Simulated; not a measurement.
Energy difference R1 + R2 + R3 → P1, each structure at its B3LYP-D3(BJ)/def2-TZVP stationary point, reached from a drawn start (curvature not checked).
R1: H4O4Si (SMILES O[Si](O)(O)O), charge 0, multiplicity 1.
R2: HF (SMILES F), charge 0, multiplicity 1.
R3, H2O (SMILES O) (charge 0, multiplicity 1):
```xyz
3

O      0.0000     0.0000     0.3896
H      0.0000     0.7650    -0.1949
H      0.0000    -0.7650    -0.1949
```
P1, FH7O5Si (SMILES F.O.O[Si](O)(O)O) (charge 0, multiplicity 1):
```xyz
14

O     -0.15146     1.33822    -0.20374
Si    -1.20698     0.07554     0.06465
O     -2.59237     0.80257     0.53681
O     -1.28459    -0.73363    -1.34787
O     -0.73326    -0.93986     1.22590
H     -0.29978     2.11144     0.34932
H     -3.20217     0.28619     1.06991
H     -1.40580    -0.22939    -2.15598
H      0.07830    -1.45962     1.08438
F      1.75823    -1.90143     0.59380
H      2.06362    -1.11581     0.11369
O      2.35332     0.23624    -0.59401
H      1.54193     0.78144    -0.51001
H      3.08111     0.74809    -0.22695
```

P less R. No zero-point or thermal terms. One arrangement of each flexible species, with no search for the lowest. No counterpoise correction.

Cores are frozen in the correlated methods.

Codes used: the program. Each number belongs to the level named beside it.

Total energies in hartree:

```json
[
 {"structure": "R1", "PBE/def2-TZVPPD": "-592.704677", "r2SCAN/def2-TZVPPD": "-593.008103", "CCSD(T)/aug-cc-pV(D+d)Z": "-591.939364"},
 {"structure": "R2", "PBE/def2-TZVPPD": "-100.396644", "r2SCAN/def2-TZVPPD": "-100.448730", "CCSD(T)/aug-cc-pV(D+d)Z": "-100.263640"},
 {"structure": "R3", "PBE/def2-TZVPPD": "-76.383563", "r2SCAN/def2-TZVPPD": "-76.425530", "CCSD(T)/aug-cc-pV(D+d)Z": "-76.273845"},
 {"structure": "P1", "PBE/def2-TZVPPD": "-769.518462", "r2SCAN/def2-TZVPPD": "-769.917483", "CCSD(T)/aug-cc-pV(D+d)Z": "-768.511443"}
]
```

Task: Work out the reaction energy at each level in kJ/mol (1 hartree = 2625.49964 kJ/mol), and say how far PBE/def2-TZVPPD lies from CCSD(T)/aug-cc-pV(D+d)Z.

Result: 
- PBE/def2-TZVPPD: (-769.518462) − (-592.704677) − (-100.396644) − (-76.383563) = -0.033578 hartree = -88.2 kJ/mol
- r2SCAN/def2-TZVPPD: (-769.917483) − (-593.008103) − (-100.448730) − (-76.425530) = -0.035120 hartree = -92.2 kJ/mol
- CCSD(T)/aug-cc-pV(D+d)Z: (-768.511443) − (-591.939364) − (-100.263640) − (-76.273845) = -0.034594 hartree = -90.8 kJ/mol
PBE/def2-TZVPPD less CCSD(T)/aug-cc-pV(D+d)Z: 2.6 kJ/mol. CCSD(T)/aug-cc-pV(D+d)Z is the level counted from, the highest shown, and no exact or measured value.
